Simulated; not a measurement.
Ra6+, configuration [Hg] 6p2 (the NIST ground configuration).

All-electron calculation, scalar-relativistic Kohn-Sham, LDA (Slater exchange, Perdew-Wang correlation), spin-polarised, spherical densities, finite nucleus; open shells are filled with parallel spins first (spin-orbit coupling, left out, can overturn this in heavy ions); Fermi nuclear charge, rms radius 5.7211 fm. Program: a radial shooting solver on a logarithmic mesh with Libxc functionals.

Energy parts (hartree):
part                       energy
total                 -24942.2336
kinetic                28796.4083
electron-nucleus      -62514.4856
Hartree                 9197.1556
exchange-correlation    -421.3119

Orbitals (lengths in bohr, moments of r in powers of bohr; r(90%) holds 90 % of the orbital's charge):
| orbital | occ. | eigenvalue (hartree) | r(90%) | <r^2> |
|---|---|---|---|---|
| 1s up | 1 | -3825.933 | 0.0269 | 0.0002967 |
| 1s down | 1 | -3825.930 | 0.0269 | 0.0002967 |
| 2s up | 1 | -705.2605 | 0.0955 | 0.004458 |
| 2s down | 1 | -705.2587 | 0.0955 | 0.004458 |
| 2p up | 3 | -595.2263 | 0.0922 | 0.003898 |
| 2p down | 3 | -595.2238 | 0.0922 | 0.003898 |
| 3s up | 1 | -176.7752 | 0.232 | 0.02857 |
| 3s down | 1 | -176.7731 | 0.232 | 0.02857 |
| 3p up | 3 | -145.8475 | 0.241 | 0.03015 |
| 3p down | 3 | -145.8452 | 0.241 | 0.03015 |
| 3d up | 5 | -117.0291 | 0.226 | 0.02503 |
| 3d down | 5 | -117.0270 | 0.226 | 0.02503 |
| 4s up | 1 | -45.16958 | 0.492 | 0.1336 |
| 4s down | 1 | -45.16637 | 0.492 | 0.1336 |
| 4p up | 3 | -35.04105 | 0.533 | 0.1545 |
| 4p down | 3 | -35.03759 | 0.533 | 0.1545 |
| 4d up | 5 | -24.19232 | 0.570 | 0.1701 |
| 4d down | 5 | -24.18857 | 0.570 | 0.1701 |
| 4f up | 7 | -12.45845 | 0.605 | 0.1770 |
| 4f down | 7 | -12.45451 | 0.605 | 0.1769 |
| 5s up | 1 | -11.31087 | 1.03 | 0.5963 |
| 5s down | 1 | -11.30252 | 1.03 | 0.5960 |
| 5p up | 3 | -8.26483 | 1.17 | 0.7608 |
| 5p down | 3 | -8.25519 | 1.17 | 0.7592 |
| 5d up | 5 | -4.92346 | 1.44 | 1.103 |
| 5d down | 5 | -4.90659 | 1.43 | 1.094 |
| 6s up | 1 | -3.52747 | 2.21 | 2.754 |
| 6s down | 1 | -3.46736 | 2.20 | 2.733 |
| 6p up | 2 | -2.72890 | 2.58 | 3.735 |
| 6p down | 0 | -2.66067 | 2.59 | 3.741 |

The highest occupied level is 6p up at -74.257 eV. The electron density at the nucleus is 4.827e+06 e/bohr^3 (large components only).

Time and hardware: the run behind this needed 1.6 s of wall time on one thread (processor not recorded).
